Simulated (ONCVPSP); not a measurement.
**Th ONCV: all-electron and pseudo phase curves**

| Item | Value |
| --- | --- |
| Element | Th (Z = 90) |
| Generator | ONCVPSP 4.0.1 |
| Type | optimised norm-conserving Vanderbilt (ONCV) |
| Functional | PBE |
| Relativity | scalar-relativistic |
| Frozen core | [Xe] 4f14 5d10 |
| Valence charge | 12 |
| Reference configuration | 6s2 6p6 6d2 7s1 (charge +1) |
| Partial waves | 6s+7s: rc 2.55 bohr, ncon 4, nbas 7, qcut 4.7 1/bohr, 2 projectors; 6p: rc 1.85 bohr, ncon 4, nbas 7, qcut 5.2 1/bohr, 1 projector; 6d: rc 3.55 bohr, ncon 4, nbas 8, qcut 5.1 1/bohr, 1 projector; f scattering state at 0.03 Ha: rc 2.65 bohr, ncon 3, nbas 6, qcut 3.7 1/bohr, 2 projectors, debl 1.9 Ha |
| Local potential | polynomial inside 1.80 bohr (lpopt 5, dvloc0 0 Ha) |
| Core correction | Teter function fitted to the true core (icmod 2), fcfact 0.5 |

In the f channel the program set the typed energies aside and used -0.360, 1.540 Ha.

The phase is arctan(r·R′/R) of the radial function R(r), unwrapped; energies in Ha, scanned from -3 to 5 Ha. A pole is an energy at which the radial function vanishes at the test radius. The pseudo phase is shifted by a multiple of π to meet the all-electron one at the reference energy, and phase errors are pseudo minus all-electron; the curves can meet again beyond the range given. Levels narrower than the energy grid can be missing from the lists of poles.

| channel | radius (bohr) | reference energy (Ha) | poles, all-electron | poles, pseudo | unbroken range about the reference energy with phases within 0.05 rad | phase error 1 Ha above the reference energy (rad) |
| --- | --- | --- | --- | --- | --- | --- |
| s | 2.59 | -0.35 | -1.76, 2.35 | -1.76, 1.15, 2.44 | below 1.1 | -0.008 |
| p | 1.88 | -1.08 | 1.11 | 0.62, 2.81 | below 0.6 | -0.015 |
| d | 3.60 | -0.32 | -0.09, 1.90, 4.97 | -0.09, 1.31, 2.97 | below 0.3 | -0.657 |
| f | 2.69 | -0.36 | -0.23, 2.44 | -0.23, 2.41 | below 0.4 | -0.077 |

Note: no bound ghost flagged; GHOST(+) flagged for s at 31.8 eV.

Phases in the s channel:

```
E (Ha)  all-electron  pseudo
 -2.98         1.295   1.295
 -2.54         1.186   1.186
 -2.10        -0.028  -0.028
 -1.66        -1.642  -1.642
 -1.22        -1.808  -1.808
 -0.78        -1.970  -1.970
 -0.34        -2.342  -2.342
  0.10        -3.503  -3.506
  0.54        -4.270  -4.276
  0.98        -4.497  -4.519
  1.42        -4.599  -7.718
  1.86        -4.661  -7.793
  2.30        -4.707  -7.841
  2.74        -4.748  -7.881
  3.18        -4.791  -7.923
  3.62        -4.846  -7.975
  4.06        -4.938  -8.061
  4.50        -5.169  -8.282
  4.94        -6.316  -9.517
```

Run time: the ONCVPSP run behind this took 7.2 s of wall time on one thread (processor not recorded).
